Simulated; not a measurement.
Spin states of PtH2, started bent 150. Each multiplicity (1, 3) was relaxed separately from this start (or a copy with other small noise):

```xyz
3

Pt    -0.0456     0.0048    -0.2756
H      1.6417     0.0414     0.1425
H     -1.5960    -0.0463     0.1331
```

Charge 0. Energies are electronic, without zero-point terms. Runs at multiplicity 5 are not shown (unconverged, doubtful or too high), so this orders the listed states alone. The multiplicity alone is fixed; the spatial state is the one that the search reached.

**Question.** Give the order of the spin states from r2SCANh/def2-TZVP with def2 ECPs (unrestricted).

**Answer.** Singlet < triplet. The singlet lies lowest; the triplet follows 38.9 kcal/mol above it.

| state | ΔE (kcal/mol) | <S²> | point group | bonding | Hessian |
|---|---|---|---|---|---|
| singlet | 0.0 | 0.00 | C2v | same bonds, bent, 86° | minimum |
| triplet | 38.9 | 2.00 | C2v | same bonds, bent, 131° | minimum |

- singlet: distances Pt1–H2 1.506 Å, Pt1–H3 1.506 Å; angles at Pt1 86°.
- triplet: distances Pt1–H2 1.601 Å, Pt1–H3 1.601 Å; angles at Pt1 131°.

Spin–orbit coupling is left out, which matters for heavy atoms.
